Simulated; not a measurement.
Reactions of C₂H₆OSn (`[CH3][SnH2][CH]=O`).

Isolated molecules relaxed with PBE0-D4/def2-TZVP; ΔE leaves out vibrations. CBS: MP2 limit from def2 TZ/QZ plus the TZ coupled-cluster correction, frozen cores. This one scheme is used for every species. def2 core potentials past Kr. For Se, Sn outer-core shells are correlated without core-valence functions, which leaves a few kJ/mol of doubt a bond. Scalar relativity is left out up to krypton. One conformer a species, not always the lowest.

Task: Order these by ΔE at CCSD(T)/CBS, lowest first. (Best estimate.)
A. `[CH3][SnH2][CH]=O` + `[SiH]S` → `CS[SiH]` + `O=[CH][SnH3]`
B. `[CH3][SnH2][CH]=O` + CH₃SH → `C[S][SnH2][CH3]` + `C=O`
C. `[CH3][SnH2][CH]=O` + NH₃ → CH₃NH₂ + `O=[CH][SnH3]`
D. `[CH3][SnH2][CH]=O` + `CCO` → `CC[O][SnH2][CH3]` + `C=O`
E. `[CH3][SnH2][CH]=O` + `[SiH3]S` → `O=CS[SiH3]` + `[CH3][SnH3]`
F. `[CH3][SnH2][CH]=O` + H₂Se → `[CH3][SnH2][SeH]` + `C=O`
G. `[CH3][SnH2][CH]=O` + CH₄ → `[CH3][SnH2][CH3]` + `C=O`

Result: F (-26.3 kcal/mol), B (-20.8 kcal/mol), D (-12.0 kcal/mol), E (-7.6 kcal/mol), G (-0.8 kcal/mol), A (+9.7 kcal/mol), C (+18.9 kcal/mol).

Largest T1 diagnostic: 0.017, for `O=CS[SiH3]`.

Wall-clock times of runs on species here: PBE0-D4/def2-TZVP vibrational analysis (16 runs), 1.7 s to 2.2 min each. They ran on 2 to 4 threads of various AMD EPYC, Arm Neoverse and Intel Xeon processors (where recorded). Some shared hosts; development build.
